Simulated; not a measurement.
Reaction (formal exchange of groups at the Si–Si bond): `O[SiH2][SiH2]F` + `CBF` → `CB(F)[SiH2]F` + silanol

Program: an electronic-structure code. Geometries: PBE0-D4/def2-TZVP. ΔE: electronic, gas phase. CCSD(T)/CBS adds triple-zeta CCSD(T) − MP2 to the extrapolated MP2 energy (def2 sets, frozen cores). This one scheme is used for every species. One conformer a species, not always the lowest.

`O[SiH2][SiH2]F`:

```xyz
9

O     1.208   -0.309   -1.474
Si   -0.127    0.415   -0.821
Si   -0.223   -0.379    1.386
F    -1.497    0.289    2.107
H     1.428   -0.117   -2.386
H    -1.367    0.058   -1.570
H    -0.015    1.902   -0.847
H     0.986   -0.005    2.165
H    -0.394   -1.854    1.440
```

`CBF`:

Z-matrix (Å, degrees):
```
C
B 1 1.553
H 1 1.096 2 109.6
H 1 1.091 2 114.0 3 122.5
H 1 1.096 2 109.7 3 -114.9
F 2 1.327 1 120.6 3 -122.2
H 2 1.202 1 123.5 3 57.8
```

`CB(F)[SiH2]F`:

Z-matrix (Å, degrees):
```
C
B 1 1.554
H 1 1.096 2 110.4
H 1 1.092 2 113.7 3 123.4
H 1 1.097 2 109.3 3 -114.7
F 2 1.332 1 119.7 3 -127.1
Si 2 2.042 1 124.5 3 53.3
F 7 1.610 2 109.4 1 -0.4
H 7 1.489 2 111.9 1 -119.4
H 7 1.489 2 112.0 1 118.7
```

`O[SiH3]`:

Z-matrix (Å, degrees):
```
Si
O 1 1.648
H 1 1.489 2 111.7
H 1 1.489 2 111.7 3 120.9
H 1 1.481 2 105.9 3 -119.6
H 2 0.957 1 117.9 3 -60.5
```

| species | HF/def2-QZVPP energy (Eh) |
| --- | --- |
| `O[SiH2][SiH2]F` | -755.31283 |
| `CBF` | -164.45755 |
| `CB(F)[SiH2]F` | -553.54017 |
| `O[SiH3]` | -366.22391 |

Question: Work out ΔE.

Answer: ΔE = (-553.54017) + (-366.22391) − (-755.31283) − (-164.45755) = 0.00630 Eh = +16.5 kJ/mol. CCSD(T)/CBS gives +15.6 kJ/mol.

Largest T1 diagnostic among the species: 0.013.

Wall-clock times of runs on species here (6 to 10 atoms): MP2/def2-QZVPP single point (2 runs), 4.3 to 14 s each on 2 to 4 threads; PBE0-D4/def2-TZVP relaxation (4 runs), 6 to 74 s each on 2 to 4 threads; CCSD(T)/def2-QZVPP single point (2 runs), 14 to 28 s each on one NVIDIA H100 GPU, with 2 threads; PBE0-D4/def2-TZVP vibrational analysis (2 runs), 22 to 48 s each on 2 threads. They ran on AMD EPYC 7R13 or Intel Xeon Platinum 8488C (where recorded). Some hosts and some GPUs were shared, and the program was a development build.
